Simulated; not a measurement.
Polarisability of the hassium ion Hs+, [Rn] 5f14 6d5 7s2, at imaginary frequency. Method: scalar-relativistic Kohn-Sham, LDA (Slater exchange, Perdew-Wang correlation), spin-polarised, spherical densities, finite nucleus; open shells are filled with parallel spins first (spin-orbit coupling, left out, can overturn this in heavy ions); Fermi nuclear charge, rms radius 5.97 fm (estimated from 0.836 A^(1/3) + 0.57 fm); computed with a radial shooting solver on a logarithmic mesh with Libxc functionals. Response by self-consistent Sternheimer equations with the Hartree and adiabatic LDA kernel, the relativistic mass of each level held fixed and spin-orbit coupling left out.

w (hartree)  alpha1(iw) (bohr^3)
0.00266                    27.98
0.0143                     27.94
0.0360                     27.77
0.0697                     27.21
0.118                      25.93
0.186                      23.53
0.280                      19.97
0.413                      15.68
0.605                      11.44
0.892                      7.776
1.35                       4.910
2.12                       2.828
3.59                       1.426
6.94                      0.5651
17.5                      0.1298

Static values: alpha1 = 27.98 bohr^3 (4.146 angstrom^3; uncoupled 55.11). C6 = 300.7, triple-dipole C9 = 5776 atomic units. One-pole (London) frequency 4 C6 / (3 alpha1^2) = 0.512 hartree, against 0.540 for minus the highest occupied eigenvalue.

The run behind this took 4.8 s on one thread (processor not recorded).
